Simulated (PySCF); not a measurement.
An unknown shows these calculated signals:

1H NMR (400 MHz, computed): δ 7.94 (d, 2H), 7.72 (m, 1H), 7.69 (m, 2H), 5.38 (s, 2H), 4.87 (s, 3H), -0.27 (br s, 1H).

13C{1H} NMR (computed): δ 139.9 (C), 139.9 (CH), 136.2 (CH), 133.4 (CH).

- geometry: GFN2-xTB
- shielding tensors at PBE0/pcSseg-1 (GIAO)
- run in PySCF 2.14
- isolated molecule, fast rotation and ring inversion assumed for equivalent nuclei, a single conformation, relativity neglected

Scale: 1H (31.72 ppm), 13C (186.93 ppm) against TMS (reference shieldings calculated alike).

**Question.** Which of these does the molecule contain: an NH or NH2 group, a CH3CH2 unit, an amide, an ester, a benzene ring, a Si–H bond?

**Answer.** 
- An NH or NH2 group: yes (δH -0.27 (br s)).
- A CH3CH2 unit: no.
- An amide: no.
- An ester: no.
- A benzene ring: yes.
- A Si–H bond: yes (δH 4.87 (s)).

The data belong to SMILES [SiH3]N[SiH2]c1ccccc1, C6H11NSi2; they needn't prove each group on their own.

Carbon signals by region: 4 in the sp2 and nitrile region (100–160 ppm).

OH and NH positions are those of a molecule without intermolecular hydrogen bonds; in solution they move with solvent, concentration and temperature, and exchange usually removes their couplings. Shifts are as computed. Against solution values, carbons near 30 ppm lie about +3 ppm off and those near 130 ppm about +5 ppm. Of 1211 compounds with measured shifts, 218 miss one by over three times the rms of a fit or turn the order of signals round; such compounds aren't used in these exercises. No couplings were computed; multiplicities are counted from neighbouring protons, with m where these are inequivalent, close in shift, in a saturated or five-membered ring or joined by F or P, and br s for small geminal =CH2 splittings.

Timing: the PBE0/pcSseg-1 NMR shielding run behind this (20 atoms in its input) took 48 s of wall time on one thread of Arm Neoverse V2, with a peak memory of 0.93 GiB. The host was shared, so the time is rough.
